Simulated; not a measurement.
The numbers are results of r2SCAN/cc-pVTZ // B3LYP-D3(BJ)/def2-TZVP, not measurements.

Input:
```yaml
crystal:
  periodic: [false, false, false]
  atoms:
    - { symbol: Al, position_ang: [2.008288, 0.577143, -0.175508] }
    - { symbol: N, position_ang: [0.166977, 0.036795, -0.03393] }
    - { symbol: Si, position_ang: [-1.545154, -0.448518, 0.126697] }
    - { symbol: H, position_ang: [2.110209, 2.111965, 0.071289] }
    - { symbol: H, position_ang: [2.886192, -0.669017, -0.495699] }
    - { symbol: H, position_ang: [-1.738678, -0.439277, 1.594695] }
    - { symbol: H, position_ang: [-1.610944, -1.785469, -0.496216] }
    - { symbol: H, position_ang: [-2.276889, 0.616377, -0.591328] }
basis:
  gaussian: { orbitals: cc-pVTZ }
hamiltonian:
  xc: r2scan
total_charge: 1
magnetization:
  spin_polarized: true
  initial_magnetization: 2
```

Output:

```
WARN dft: RAYON_NUM_THREADS=2 ignored (pool sized by the plan → 2); use --threads N
Functional definition: r2SCAN
1023 factors; their error is unknown
mean field evaluation 1: about -15994.9201 eV, gradient 8.0e1 eV
mean field evaluation 2: about -15686.7386 eV, gradient 1.4e2 eV
mean field evaluation 4: about -16020.3547 eV, gradient 3.6e1 eV
mean field evaluation 8: about -16034.7711 eV, gradient 1.7e0 eV
mean field evaluation 16: about -16034.7579 eV, gradient 4.9e-3 eV
mean field -16034.75787078 eV, -589.2664830019 hartree, gradient 3.7e-5 eV, S^2 2.016539; 0 other end points of the search recorded, 0 dependent functions left out
reference -16034.75789026 eV, -589.2664837176 hartree; 20, 18 occupied and 148, 150 virtual orbitals, 1023 factors
Total energy: -16034.75789026 eV, -589.2664837176 hartree
```
